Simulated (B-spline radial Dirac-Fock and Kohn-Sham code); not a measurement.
# EELS cross sections of the Pa M4 edge

System: atomic protactinium, [Rn] 5f2 6d1 7s2. Level of theory: the first Born approximation with generalised oscillator strengths from a Dirac-Hartree-Slater potential (longitudinal and transverse terms; continuum final states only, so no white lines or fine structure); a B-spline atomic structure program. The edge is taken at 3611.0 eV (tabulated value).

Partial cross sections σ(β, Δ) in barn, integrated over a window Δ above the edge and up to the collection semi-angle β, for parallel illumination:

```
E₀ (kV)  β (mrad)  Δ = 25 eV  Δ = 50 eV  Δ = 100 eV  Δ = 200 eV  Δ = 300 eV
     60        20       3.60       8.27        17.0        32.6        46.1
     60       100       24.4       56.0         116         226         326
     80        50          ?          ?           ?           ?           ?
    100         5      0.462       1.06        2.18        4.15        5.86
    100        50       14.8       33.9        70.3         136         195
    100       100       22.1       50.8         106         206         298
    120         5      0.565       1.30        2.66        5.08        7.17
    120        50       14.9       34.2        71.0         138         198
    120       100       21.1       48.4         101         197         285
    200        10       3.30       7.58        15.6        29.9        42.5
    200        50       14.7       33.8        70.3         137         197
    200       100       18.2       41.8        87.0         171         247
    300         5       1.68       3.85        7.93        15.2        21.4
    300       100       16.4       37.7        78.4         154         223
```

Q: Give the row for 80 kV and 50 mrad.

A: 14.4 b for 25 eV, 33.0 b for 50 eV, 68.4 b for 100 eV, 132 b for 200 eV, 189 b for 300 eV.

Values without a named source are computed, but for edge energies of neutral atoms, which are taken from tables.
